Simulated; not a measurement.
Species: Ne4+. Configuration: [He] 2s2 2p2. Method: scalar-relativistic Kohn-Sham, AM05, spin-unpolarised, spherical densities, finite nucleus; Fermi nuclear charge, rms radius 3.0055 fm; computed with a radial shooting solver on a logarithmic mesh with Libxc functionals.

Local quantities along the radius. ELF = 1/(1 + alpha^2) is the electron localisation function; alpha = (tau - tau_W)/tau_unif compares the Pauli kinetic energy density with that of the uniform gas. tau is taken from the large components.

r (bohr)    ELF     alpha
0.01116   1.000  0.003506
0.01408   1.000  0.003791
0.01761   1.000  0.004175
0.02221   1.000  0.004741
0.02801   1.000  0.005577
0.03505   1.000  0.006807
0.0442    1.000  0.008849
0.05529   1.000   0.01221
0.06973   1.000   0.01864
0.08794   0.999   0.03192
0.11      0.996   0.06135
0.1387    0.980    0.1422
0.1736    0.876    0.3769
0.2189    0.438     1.133
0.2761    0.124     2.662
0.3454    0.120     2.712
0.4356    0.390     1.250
0.5449    0.748    0.5805
0.6872    0.868    0.3894
0.8667    0.875    0.3782
1.084     0.806    0.4907
1.367     0.570    0.8688
1.711     0.186     2.091
2.157     0.017     7.695
2.721     0.000     45.43

On this mesh the ELF has minima near r = 0.31 bohr, which separate the shells, and maxima near 0.77 (0.88).

Self-consistent cycle (total energy in hartree, residual of the potential): 1: -119.664551, 4e+00; 2: -119.920946, 2e+00; 3: -120.112540, 5e-02; 4: -120.112727, 3e-02; 5: -120.112749, 9e-04; 6: -120.112749, 5e-05; 7: -120.112749, 5e-06; 8: -120.112749, 3e-06; 9: -120.112749, 1e-08; 10: -120.112749, 6e-09; 11: -120.112749, 2e-09; 12: -120.112749, 7e-10.

Cost: the calculation behind this took 0.06 s of wall time on one thread of Arm Neoverse N1. The host was shared with other jobs, which can slow a run.
